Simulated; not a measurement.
Results of a calculation; reference values are marked as such.
Sg2+, configuration [Rn] 5f14 6d3 7s1.

Code: a radial shooting solver on a logarithmic mesh with Libxc functionals. Model: Dirac Kohn-Sham, LDA (Slater exchange, Perdew-Wang correlation), spin-unpolarised, spherical densities, finite nucleus; open shells are shared between the two j in proportion to 2j + 1; Fermi nuclear charge, rms radius 5.97 fm (estimated from 0.836 A^(1/3) + 0.57 fm).

Energy parts (hartree):
| part | energy |
|---|---|
| total | -40725.0995 |
| kinetic | 54904.4880 |
| electron-nucleus | -109757.9199 |
| Hartree | 14736.9192 |
| exchange-correlation | -608.5869 |

Orbitals (lengths in bohr, moments of r in powers of bohr; r(90%) holds 90 % of the orbital's charge):
orbital  occ.  eigenvalue (hartree)      <r>  r(90%)       <r^4>  small-component weight
1s1/2       2             -6064.291  0.01089  0.0206   8.846e-08                1.79e-01
2s1/2       2             -1200.537  0.04473  0.0718  0.00001103                4.35e-02
2p1/2       2             -1166.679  0.03524  0.0611   5.931e-06                4.40e-02
2p3/2       4             -874.0736  0.04758  0.0775  0.00001510                3.45e-02
3s1/2       2             -316.8002   0.1177   0.175   0.0003939                1.52e-02
3p1/2       2             -300.5382   0.1093   0.167   0.0003222                1.53e-02
3p3/2       4             -230.6975   0.1313   0.197   0.0006326                1.24e-02
3d3/2       4             -205.0678   0.1122   0.175   0.0003854                1.24e-02
3d5/2       6             -192.3244   0.1184   0.183   0.0004607                1.17e-02
4s1/2       2             -87.80605   0.2530   0.363    0.007515                5.83e-03
4p1/2       2             -80.02003   0.2489   0.361    0.007336                5.74e-03
4p3/2       4             -60.56489   0.2900   0.418     0.01322                4.66e-03
4d3/2       4             -48.32681   0.2822   0.417     0.01281                4.44e-03
4d5/2       6             -45.00973   0.2935   0.432     0.01486                4.20e-03
4f5/2       6             -28.88176   0.2738   0.419     0.01286                3.85e-03
4f7/2       8             -27.92962   0.2792   0.426     0.01378                3.76e-03
5s1/2       2             -21.80025   0.5063   0.713      0.1148                2.13e-03
5p1/2       2             -18.43802   0.5176   0.735      0.1285                2.02e-03
5p3/2       4             -13.10242   0.6018   0.854      0.2346                1.59e-03
5d3/2       4              -8.18835   0.6468   0.936      0.3351                1.35e-03
5d5/2       6              -7.41352   0.6741   0.976      0.3961                1.26e-03
5f5/2       6              -1.82271   0.8520    1.32       1.366                8.03e-04
5f7/2       8              -1.68616   0.8759    1.36       1.550                7.66e-04
6s1/2       2              -3.98021    1.083    1.53       2.440                5.56e-04
6p1/2       2              -2.88757    1.179    1.69       3.569                4.66e-04
6p3/2       4              -1.95472    1.433    2.06       7.913                3.15e-04
6d3/2     1.2              -0.79177    1.990    3.00       34.34                1.56e-04
6d5/2     1.8              -0.72735    2.113    3.18       43.52                1.37e-04
6f5/2       0              -0.17400    5.622    8.54        2200                1.43e-05
6f7/2       0              -0.17304    5.673    8.61        2267                1.43e-05
7s1/2       1              -0.81142    2.659    3.79       89.31                9.16e-05
7p1/2       0              -0.58352    3.113    4.47       171.0                6.64e-05
7p3/2       0              -0.46805    3.680    5.25       327.8                5.01e-05

The highest occupied level is 6d5/2 at -19.792 eV. The electron density at the nucleus is 2.043e+07 e/bohr^3.

The calculation behind this took 0.24 s of wall time on one thread of Intel Xeon Platinum 8488C. The host was shared with other jobs.
